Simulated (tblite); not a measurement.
Species: C7H5FN (doublet state).
SMILES with atom numbers: `[H]/[N:1]=[CH:2]\[c:3]1[c:4][cH:5][c:6]([F:7])[cH:8][cH:9]1` (hydrogens: H10 on N1; H11 on C2; H12 on C5; H13 on C8; H14 on C9)

Structure used (GFN2-xTB), in Å, numbered top down from 1:
```
atom  x, y, z in Å
N1     3.100    0.605   -0.255
C2     2.210   -0.269   -0.102
C3     0.758   -0.073   -0.038
C4     0.150    1.154   -0.146
C5    -1.187    1.391   -0.094
C6    -2.002    0.275    0.085
F7    -3.334    0.445    0.145
C8    -1.468   -0.998    0.202
C9    -0.101   -1.170    0.142
H10    2.751    1.559   -0.343
H11    2.549   -1.297   -0.005
H12   -1.623    2.373   -0.184
H13   -2.132   -1.838    0.339
H14    0.328   -2.158    0.232
```

Calculated harmonic vibrations of the isolated species, GFN2-xTB (tblite), most abundant isotopes, no scaling. Against measured fundamentals such values can be off by several per cent, at times by over 20. One conformer, not necessarily the lowest. Open shells enter through the occupations alone, without spin polarisation, and single modes of such species can be off by tens of per cent.

Harmonic wavenumbers (cm⁻¹): 71.8, 135.1, 171.6, 300.4, 358.5, 373.7, 393.1, 483.1, 530.8, 602.8, 610.0, 728.9, 762.8, 824.9, 839.2, 858.6, 887.1, 988.4, 1074.7, 1115.8, 1141.5, 1156.9, 1202.0, 1252.7, 1276.0, 1341.3, 1387.4, 1449.3, 1513.7, 1596.3, 1704.9, 3002.0, 3067.4, 3094.6, 3101.0, 3313.0.

A = 5358, B = 982.8, C = 830.5 MHz; mass 122.041 u (most abundant isotopes); point group Cs, symmetry number 1; spin multiplicity 2.

Problem. Zero-point energy?

Solution. ½Σν̃ = 21356 cm⁻¹ = 61.06 kcal/mol.

Problem. What is S at 298.15 K and 1 bar for an ideal gas of classical rigid rotors and harmonic oscillators?

Solution. Translation 40.34, rotation 28.69, vibration 17.86, spin (R ln 2) 1.38: S = 88.3 cal/(mol K).

Problem. And Cp and H(298.15 K) − H(0)?

Solution. Cp = 30.69 cal/(mol K), of which vibrations give 22.74 (their classical limit is 36 R = 71.5); H(298.15 K) − H(0) = 5.44 kcal/mol without the zero-point energy, 3.07 from vibrations.

Problem. Which modes carry the vibrational entropy at 298.15 K?

Solution. 71.8 cm⁻¹: 4.10; 135.1 cm⁻¹: 2.87; 171.6 cm⁻¹: 2.42; 300.4 cm⁻¹: 1.41; 358.5 cm⁻¹: 1.13; 373.7 cm⁻¹: 1.06 cal/(mol K); the other 30 give 4.86 together.

Problem. What must be added to the electronic energy to get the Gibbs energy at 298.15 K and 1 bar?

Solution. ZPE + [H(298.15 K) − H(0)] − T·S = 61.06 + 5.44 − 26.31 = 40.19 kcal/mol.

Problem. How do the functions run with temperature in this model?

Solution. 
| T (K) | S (cal/(mol K)) | Cp (cal/(mol K)) | H − H(0) (kcal/mol) | G − H(0) (kcal/mol) | ln q(vib) |
| --- | --- | --- | --- | --- | --- |
| 50 | 57.4 | 10.4 | 0.44 | -2.43 | 0.16 |
| 100 | 65.7 | 14.0 | 1.05 | -5.52 | 0.71 |
| 373.15 | 95.8 | 36.8 | 7.98 | -27.78 | 5.13 |
| 500 | 107.8 | 45.3 | 13.21 | -40.70 | 7.47 |
| 750 | 128.5 | 56.4 | 26.05 | -70.32 | 12.06 |
| 1000 | 145.7 | 63.1 | 41.05 | -104.66 | 16.40 |

q(vib) and H(0) count from the zero-point level.

Problem. Blend soft modes into free rotors: weight 1/[1 + (100 cm⁻¹/ν̃)⁴] for the oscillator and the rest for a rotor with moment μB/(μ + B), μ = h/(8π²ν), B = 10⁻⁴⁴ kg m². What vibrational entropy results?

Solution. 17.06 cal/(mol K) in place of 17.86, which changes −T·S at 298.15 K by +0.24 kcal/mol.

Hindered rotation and anharmonicity are outside this model. Other conformers, if any are populated, would add a mixing term that is left out.

Time and hardware: the GFN2-xTB harmonic vibrations run behind this (14 atoms in its input) needed 0.32 s of wall time on one thread of Arm Neoverse V2. The host was shared with other jobs, which can slow a run.
